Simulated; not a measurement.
Computed with an electronic-structure code on PBE0-D4/def2-TZVP structures; ΔE is electronic, products minus reactants. CCSD(T)/CBS is the MP2 limit (def2-TZVPP, def2-QZVPP) plus CCSD(T) − MP2 in def2-TZVPP, frozen cores. This one scheme is used for every species. Functionals use def2-TZVPP. B3LYP here is the variant with VWN-RPA as its local correlation; programs differ in this. def2 core potentials past Kr. For Sn outer-core shells are correlated without core-valence functions, which leaves a few kJ/mol of doubt a bond. Each species was taken in one conformer, which may not be the lowest.

Reaction (ligand exchange at the Sn–C bond): `CN[CH2][SnH3]` + `C#CN` → `C#C[NH][SnH3]` + dimethylamine

(1) Is it downhill or uphill in electronic energy at CCSD(T)/CBS, and by how much? (An estimate is asked.)

(2) What do these levels give: PBE-D4, PBE0-D4, ωB97M-V, PBE, r2SCAN, PBE0, B3LYP, HF/def2-TZVPP, MP2/def2-TZVPP, SCS-MP2/def2-TZVPP, SCS-MP2/def2-QZVPP, CCSD/CBS(def2)? (An estimate is asked.)

Largest T1 diagnostic among the species: 0.014.

## Answers

(1) The program gave: Downhill: ΔE = -0.34 eV.

(2) Computed: PBE-D4 -0.31, PBE0-D4 -0.32, ωB97M-V -0.33, PBE -0.31, r2SCAN -0.37, PBE0 -0.33, B3LYP -0.38, HF/def2-TZVPP -0.48, MP2/def2-TZVPP -0.35, SCS-MP2/def2-TZVPP -0.38, SCS-MP2/def2-QZVPP -0.38, CCSD/CBS(def2) -0.35 eV.

In def2-TZVPP, CCSD(T) changes the Hartree–Fock value by +0.14 eV (the triples alone add +0.01 eV) and MP2 changes it by +0.13 eV.

Wall times of runs on species here (6 to 13 atoms): PBE-D4/def2-TZVPP single point (4 runs), 0.6 to 3.4 s each on 2 to 4 threads; wB97M-V/def2-TZVPP single point (4 runs), 1.9 to 16 s each on 2 to 4 threads; MP2/def2-QZVPP single point (3 runs), 12 to 30 s each on 2 to 4 threads; CCSD(T)/def2-QZVPP single point, 2.9 min on 2 threads. The processor was Arm Neoverse V1 (where recorded). Some hosts were shared, so the times are rough. The program was a development build.
